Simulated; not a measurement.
The protactinium ion Pa3+, configuration [Rn] 5f2 (the NIST ground configuration).

All-electron calculation, scalar-relativistic Kohn-Sham, PBEsol, spin-polarised, spherical densities, finite nucleus; open shells are filled with parallel spins first (spin-orbit coupling, left out, can overturn this in heavy ions); Fermi nuclear charge, rms radius 5.6995 fm. Program: a radial shooting solver on a logarithmic mesh with Libxc functionals.

Energy parts (eV):
| part | energy |
|---|---|
| total | -739676.14 |
| kinetic | 864848.96 |
| electron-nucleus | -1866199.86 |
| Hartree | 274063.68 |
| exchange-correlation | -12388.92 |

Orbitals (lengths in bohr, moments of r in powers of bohr; <r^-3> diverges for s and p1/2):
orbital,occ.,eigenvalue (eV),<r^4>,<r^-3>,<1/r>
1s up,1,-112874.4,2.079e-07,-,120.2
1s down,1,-112874.4,2.079e-07,-,120.2
2s up,1,-21037.63,0.00002862,-,28.33
2s down,1,-21037.63,0.00002862,-,28.33
2p up,3,-17561.32,0.00002574,45320,23.81
2p down,3,-17561.32,0.00002574,45320,23.81
3s up,1,-5307.922,0.001011,-,10.45
3s down,1,-5307.764,0.001011,-,10.45
3p up,3,-4339.569,0.001195,10940,9.180
3p down,3,-4339.406,0.001195,10940,9.180
3d up,5,-3481.688,0.0009213,1229,8.529
3d down,5,-3481.561,0.0009212,1229,8.529
4s up,1,-1358.481,0.02058,-,4.558
4s down,1,-1358.371,0.02059,-,4.558
4p up,3,-1041.788,0.02844,2860,4.022
4p down,3,-1041.693,0.02844,2859,4.022
4d up,5,-717.2018,0.03596,291.9,3.633
4d down,5,-717.0992,0.03594,291.8,3.633
4f up,7,-371.3022,0.04257,64.74,3.287
4f down,7,-371.1445,0.04251,64.74,3.287
5s up,1,-316.6843,0.3801,-,2.044
5s down,1,-316.1354,0.3786,-,2.047
5p up,3,-219.4572,0.6282,664.8,1.765
5p down,3,-218.7115,0.6250,667.2,1.768
5d up,5,-115.7996,1.328,54.58,1.456
5d down,5,-114.8193,1.321,54.89,1.459
5f up,2,-24.7961,13.91,5.014,0.8932
5f down,0,-23.7092,14.85,4.969,0.8877
6s up,1,-68.4012,8.956,-,0.8756
6s down,1,-67.2532,9.073,-,0.8729
6p up,3,-44.7304,19.81,111.8,0.7085
6p down,3,-43.7858,20.29,109.9,0.7040

The highest occupied level is 5f up at -24.796 eV. For comparison, the ionisation energy in NIST's Atomic Spectra Database is 30.9 eV (semi-empirical). In exact Kohn-Sham theory the highest level is minus the ionisation energy, but local and semilocal functionals leave it too shallow, through self-interaction and a potential that decays too fast; potentials with the right tail come closer. The electron density at the nucleus is 6.289e+06 e/bohr^3 (large components only). The spin density at the nucleus is -6.64 e/bohr^3 (1s 0.02, 2s -0.45, 3s -3.23, 4s 2.98, 5s -15.92, 6s 9.97). Summed over all electrons, <r^2> = 52.21 bohr^2, which gives a Langevin (diamagnetic) susceptibility term of -41.3 x 10^-6 cm^3/mol.

Cost: the run behind this took 0.31 s on one thread (processor not recorded).
